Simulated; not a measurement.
The gradient vanishes at this geometry of BeH2.

```xyz
3

Be     0.0000     0.0000     0.0000
H      0.5395    -0.7342     0.9735
H     -0.5395     0.7342    -0.9736
```
Charge 0, spin multiplicity 1.

Task: A frequency calculation with CCSD(T)/def2-TZVP, restricted, no frozen orbitals follows. What does it show?

Result: Minimum. Harmonic wavenumbers (cm⁻¹): 663, 663, 2025, 2241. No other multiplicity that converged ends lower.
